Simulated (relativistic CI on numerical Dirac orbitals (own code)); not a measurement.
## Forbidden transitions in Fl LXX

Method of calculation: Dirac-Coulomb-Breit CI, orbitals from a KLI potential per configuration, a model potential for QED, unscaled Slater integrals (own radial code, finite nucleus).

Configuration list (outside the closed core [Ar] 3d10): 4s²4p⁶4d⁹, 4s²4p⁶4d⁸4f, 4s²4p⁵4d¹⁰, 4s²4p⁵4d⁹4f, 4s4p⁶4d¹⁰, 4s4p⁶4d⁹4f, 4s²4p⁶4d⁸5s, 4s²4p⁶4d⁷4f5s, 4s²4p⁶4d⁸5p, 4s²4p⁵4d⁹5s, 4s²4p⁶4d⁷5s5p, 4s²4p⁶4d⁸5f, 4s4p⁶4d⁸4f5s, 4p⁶4d¹⁰4f, 4s²4p⁵4d⁹5d, 4s²4p⁶4d⁸6p, 4s²4p⁶4d⁸6f, 4s²4p⁵4d⁹5g, 4s4p⁶4d⁹5p, 4s²4p⁵4d⁹6s, 4s²4p⁶4d⁸7p, 4p⁶4d¹⁰5p, 4s²4p⁶4d⁸7f, 4p⁶4d⁹4f², 4p⁶4d⁸4f³, 4p⁵4d¹⁰4f², 4p⁵4d⁹4f³, 4p⁶4d⁸4f²5s, 4s²4p⁶4d⁷5s², 4s²4p⁶4d⁶4f5s², 4s²4p⁵4d⁷4f5s², 4s4p⁶4d⁷4f5s², 4p⁶4d¹⁰5s, 4p⁵4d¹⁰4f5s. Double excitations out of closed p, d and f shells are left out; levels of such configurations are missing from the list, as are those of other unlisted configurations, and high levels can miss mixing partners. These lack a partner that the ground configuration has and come out too high: 4s²4p⁶4d⁸5p, 4s²4p⁵4d⁹5s, 4s²4p⁶4d⁸5f, 4s²4p⁵4d⁹5d, 4s²4p⁶4d⁸6p.

| λ vac (nm) | Lower | Upper | Type | A (s⁻¹) | gf | Branching (%) |
| --- | --- | --- | --- | --- | --- | --- |
| 6.6913 | 4s²4p⁶4d⁸4f ⁴I°15/2 [15] | 4s²4p⁶4d⁸4f ²I°13/2 [63] | M1 | 3.24e+06 | 3.04e-05 | 21.3 |
| 6.8176 | 4s²4p⁶4d⁸4f ⁴H°11/2 [9] | 4s²4p⁶4d⁸4f ²H°9/2 [46] | M1 | 1.98e+06 | 1.38e-05 | 11.8 |
| 6.8619 | 4s²4p⁶4d⁸4f ⁴H°13/2 [18] | 4s²4p⁶4d⁸4f ²I°13/2 [63] | M1 | 8.71e+06 | 8.61e-05 | 57.2 |
| 6.8667 | 4s²4p⁶4d⁸4f ⁴G°9/2 [7] | 4s²4p⁶4d⁸4f ²I°11/2 [44] | M1 | 1.90e+06 | 1.61e-05 | 12.9 |
| 6.9609 | 4s²4p⁶4d⁸4f ⁴H°11/2 [9] | 4s²4p⁶4d⁸4f ²I°11/2 [44] | M1 | 1.23e+07 | 1.07e-04 | 83.7 |
| 6.9857 | 4s²4p⁶4d⁸4f ²G°7/2 [10] | 4s²4p⁶4d⁸4f ²H°9/2 [46] | M1 | 2.67e+06 | 1.95e-05 | 16.0 |
| 7.0206 | 4s²4p⁶4d⁸4f ²H°11/2 [20] | 4s²4p⁶4d⁸4f ⁴G°9/2 [64] | M1 | 4.11e+06 | 3.04e-05 | 10.6 |
| 7.1659 | 4s²4p⁶4d⁸4f ²H°9/2 [12] | 4s²4p⁶4d⁸4f ²H°9/2 [46] | M1 | 1.00e+07 | 7.73e-05 | 60.0 |
| 7.1795 | 4s²4p⁶4d⁸4f ⁴F°7/2 [5] | 4s²4p⁶4d⁸4f ²G°9/2 [38] | M1 | 2.57e+06 | 1.99e-05 | 9.8 |
| 7.2629 | 4s²4p⁶4d⁸4f ⁴H°13/2 [18] | 4s²4p⁶4d⁸4f ⁴G°11/2 [59] | M1 | 9.09e+06 | 8.62e-05 | 28.9 |
| 7.2911 | 4s²4p⁶4d⁸4f ⁴I°15/2 [15] | 4s²4p⁶4d⁸4f ²K°15/2 [54] | M1 | 1.15e+07 | 1.47e-04 | 84.3 |
| 7.3933 | 4s²4p⁶4d⁸4f ⁴G°9/2 [7] | 4s²4p⁶4d⁸4f ²G°9/2 [38] | M1 | 9.59e+06 | 7.86e-05 | 36.6 |
| 7.4069 | 4s²4p⁶4d⁸4f ²F°7/2 [19] | 4s²4p⁶4d⁸4f ²H°9/2 [60] | M1 | 2.63e+06 | 2.16e-05 | 6.2 |
| 7.4175 | 4s²4p⁶4d⁸4f ²H°11/2 [20] | 4s²4p⁶4d⁸4f ²H°9/2 [60] | M1 | 1.75e+07 | 1.44e-04 | 41.2 |
| 7.4268 | 4s²4p⁶4d⁸4f ²I°13/2 [6] | 4s²4p⁶4d⁸4f ²K°13/2 [37] | M1 | 1.13e+07 | 1.31e-04 | 91.7 |
| 7.4312 | 4s²4p⁶4d⁸4f ⁴F°7/2 [5] | 4s²4p⁶4d⁸4f ⁴H°9/2 [34] | M1 | 3.44e+06 | 2.85e-05 | 7.0 |
| 7.4331 | 4s²4p⁶4d⁸4f ²G°9/2 [17] | 4s²4p⁶4d⁸4f ⁴H°11/2 [52] | M1 | 6.34e+06 | 6.30e-05 | 13.0 |
| 7.4434 | 4s²4p⁶4d⁸4f ²H°11/2 [20] | 4s²4p⁶4d⁸4f ⁴G°11/2 [59] | M1 | 9.91e+06 | 9.88e-05 | 31.5 |
| 7.4836 | 4s²4p⁶4d⁹ ²D5/2 [1] | 4s²4p⁶4d⁹ ²D3/2 [2] | M1 | 3.78e+07 | 1.27e-04 | 99.6 |
| 7.4875 | 4s²4p⁶4d⁸4f ⁴I°15/2 [15] | 4s²4p⁶4d⁸4f ⁴I°13/2 [49] | M1 | 4.17e+07 | 4.90e-04 | 78.9 |
| 7.5027 | 4s²4p⁶4d⁸4f ⁴H°11/2 [9] | 4s²4p⁶4d⁸4f ²G°9/2 [38] | M1 | 1.64e+06 | 1.39e-05 | 6.3 |
| 7.5130 | 4s²4p⁶4d⁸4f ²D°3/2 [11] | 4s²4p⁶4d⁸4f ⁴D°1/2 [41] | M1 | 2.25e+07 | 3.81e-05 | 4.6 |
| 7.5185 | 4s²4p⁶4d⁸4f ²G°9/2 [17] | 4s²4p⁶4d⁸4f ²G°7/2 [50] | M1 | 2.59e+07 | 1.76e-04 | 9.3 |
| 7.5257 | 4s²4p⁶4d⁸4f ⁴G°11/2 [24] | 4s²4p⁶4d⁸4f ⁴G°9/2 [64] | M1 | 1.90e+07 | 1.61e-04 | 49.1 |
| 7.5524 | 4s²4p⁶4d⁸4f ⁴H°13/2 [18] | 4s²4p⁶4d⁸4f ⁴H°11/2 [52] | M1 | 3.12e+07 | 3.20e-04 | 63.8 |
| 7.6095 | 4s²4p⁶4d⁸4f ²G°7/2 [10] | 4s²4p⁶4d⁸4f ²F°5/2 [39] | M1 | 1.34e+07 | 6.99e-05 | 2.7 |
| 7.6134 | 4s²4p⁶4d⁸4f ²I°13/2 [6] | 4s²4p⁶4d⁸4f ⁴I°11/2 [33] | M1 | 4.36e+07 | 4.54e-04 | 88.3 |
| 7.6605 | 4s²4p⁶4d⁸4f ⁴G°9/2 [7] | 4s²4p⁶4d⁸4f ⁴H°9/2 [34] | M1 | 5.03e+06 | 4.42e-05 | 10.2 |
| 7.7017 | 4s²4p⁶4d⁸4f ⁴H°13/2 [18] | 4s²4p⁶4d⁸4f ⁴I°13/2 [49] | M1 | 5.90e+06 | 7.35e-05 | 11.2 |
| 7.7373 | 4s²4p⁶4d⁸4f ⁴G°9/2 [7] | 4s²4p⁶4d⁸4f ⁴I°11/2 [33] | M1 | 1.33e+06 | 1.43e-05 | 2.7 |
| 7.7394 | 4s²4p⁶4d⁸4f ²G°9/2 [17] | 4s²4p⁶4d⁸4f ⁴F°9/2 [47] | M1 | 1.18e+07 | 1.06e-04 | 32.1 |
| 7.7477 | 4s²4p⁶4d⁸4f ²H°11/2 [20] | 4s²4p⁶4d⁸4f ⁴H°11/2 [52] | M1 | 7.21e+06 | 7.79e-05 | 14.7 |
| 7.7701 | 4s²4p⁶4d⁸4f ²G°9/2 [22] | 4s²4p⁶4d⁸4f ²H°9/2 [60] | M1 | 1.80e+07 | 1.63e-04 | 42.4 |
| 7.7780 | 4s²4p⁶4d⁸4f ⁴H°11/2 [9] | 4s²4p⁶4d⁸4f ⁴H°9/2 [34] | M1 | 3.64e+07 | 3.30e-04 | 73.9 |
| 7.8286 | 4s²4p⁶4d⁸4f ²F°7/2 [19] | 4s²4p⁶4d⁸4f ²G°7/2 [50] | M1 | 1.31e+07 | 9.60e-05 | 4.7 |
| 7.8572 | 4s²4p⁶4d⁸4f ⁴H°11/2 [9] | 4s²4p⁶4d⁸4f ⁴I°11/2 [33] | M1 | 2.06e+06 | 2.29e-05 | 4.2 |
| 7.9049 | 4s²4p⁶4d⁸4f ²H°11/2 [20] | 4s²4p⁶4d⁸4f ⁴I°13/2 [49] | M1 | 3.70e+06 | 4.85e-05 | 7.0 |
| 7.9267 | 4s²4p⁶4d⁸4f ²H°9/2 [12] | 4s²4p⁶4d⁸4f ²G°9/2 [38] | M1 | 1.08e+07 | 1.01e-04 | 41.1 |
| 8.0135 | 4s²4p⁶4d⁸4f ⁴G°11/2 [24] | 4s²4p⁶4d⁸4f ⁴G°11/2 [59] | M1 | 9.05e+06 | 1.05e-04 | 28.8 |
| 8.0684 | 4s²4p⁶4d⁸4f ²F°7/2 [19] | 4s²4p⁶4d⁸4f ⁴F°9/2 [47] | M1 | 2.72e+06 | 2.65e-05 | 7.4 |
| 8.0810 | 4s²4p⁶4d⁸4f ²H°11/2 [20] | 4s²4p⁶4d⁸4f ⁴F°9/2 [47] | M1 | 7.55e+06 | 7.39e-05 | 20.6 |
| 8.1727 | 4s²4p⁶4d⁸4f ²F°7/2 [26] | 4s²4p⁶4d⁸4f ⁴G°9/2 [64] | M1 | 1.07e+07 | 1.07e-04 | 27.6 |
| 8.2346 | 4s²4p⁶4d⁸4f ²H°9/2 [12] | 4s²4p⁶4d⁸4f ⁴H°9/2 [34] | M1 | 2.97e+06 | 3.02e-05 | 6.0 |
| 8.3235 | 4s²4p⁶4d⁸4f ²H°9/2 [12] | 4s²4p⁶4d⁸4f ⁴I°11/2 [33] | M1 | 2.24e+06 | 2.79e-05 | 4.5 |
| 9.9773 | 4s²4p⁶4d⁸4f ²F°7/2 [28] | 4s²4p⁶4d⁸4f ⁴F°9/2 [47] | M1 | 1.20e+07 | 1.79e-04 | 32.7 |

Terms are leading LS components. Brackets give the number of a level in order of energy, since labels repeat. The list gives strong lines, with weight on those to low levels, among the lowest 400 of 8754 levels, so that lines to higher ones, which can be the strongest, are missing. Levels whose partners in the same complex of configurations lie outside the list can be far off, and so can their lines. Rates are taken at the computed energies, electric ones in the length gauge.

At this charge energies of transitions that change n are usually good to better than 1 %, and those within a shell (Δn = 0) to a few per cent.

LS names give the leading component of a level, which can be under half, so a name can repeat, a term be missing and a line seem to break the LS rules.

Cost: the run behind this took 12 s of wall time on one thread of Arm Neoverse V1. The host was shared, so the time is rough.
